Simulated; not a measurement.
Values are calculated unless marked as measured or tabulated.
Cu+, configuration [Ar] 3d10.

Code: a radial shooting solver on a logarithmic mesh with Libxc functionals. Model: scalar-relativistic Kohn-Sham, r2SCAN, spin-polarised, spherical densities, finite nucleus; meta-GGA in the generalised Kohn-Sham scheme; Fermi nuclear charge, rms radius 3.8823 fm.

Energy parts (hartree):
| part | energy |
|---|---|
| total | -1654.80812 |
| kinetic | 1679.46790 |
| electron-nucleus | -3976.29222 |
| Hartree | 709.67368 |
| exchange-correlation | -67.65749 |

Orbitals (lengths in bohr, moments of r in powers of bohr; <r^-3> diverges for s and p1/2):
\begin{tabular}{lrrrrr}
orbital & occ. & eigenvalue (hartree) & <1/r> & <r^-3> & <r^2> \\ \hline
1s & 2 & -326.5919 & 29.15 & - & 0.003658 \\
2s & 2 & -39.72673 & 6.345 & - & 0.06507 \\
2p & 6 & -34.26282 & 6.211 & 706.6 & 0.05224 \\
3s & 2 & -4.66893 & 1.993 & - & 0.5870 \\
3p & 6 & -3.04944 & 1.835 & 88.60 & 0.6669 \\
3d & 10 & -0.50094 & 1.385 & 7.586 & 1.392 \\
\end{tabular}

The highest occupied level is 3d at -13.631 eV. Summed over all electrons, <r^2> = 19.55 bohr^2, which gives a Langevin (diamagnetic) susceptibility term of -15.5 x 10^-6 cm^3/mol. For comparison, the ionisation energy in NIST's Atomic Spectra Database is 20.292 eV (measured). In exact Kohn-Sham theory the highest level is minus the ionisation energy, but local and semilocal functionals leave it too shallow, through self-interaction and a potential that decays too fast; potentials with the right tail come closer.

The calculation behind this needed 0.22 s of wall time on one thread (processor not recorded).
